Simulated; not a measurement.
The gradient vanishes at this geometry of Ta(O)F3 (point group Cs).

```xyz
5

Ta    -0.0654    -0.0443     0.0806
O      1.1895    -0.0119    -1.4026
F      1.3483    -0.4581     1.2543
F     -1.4174    -0.6345    -1.0904
F     -1.0550     1.1488     1.1582
```
Charge 0, spin multiplicity 3.

Problem. Minimum or saddle, according to PBE/def2-TZVP with def2 ECPs, unrestricted as run?

Solution. Minimum. Harmonic wavenumbers (cm⁻¹): 89, 118, 143, 155, 184, 605 (the lowest ones). At this level the state lies 98.8 kcal/mol above the end found at multiplicity 1. At this point <S²> = 2.00. Spin–orbit coupling is left out, which matters for heavy atoms.
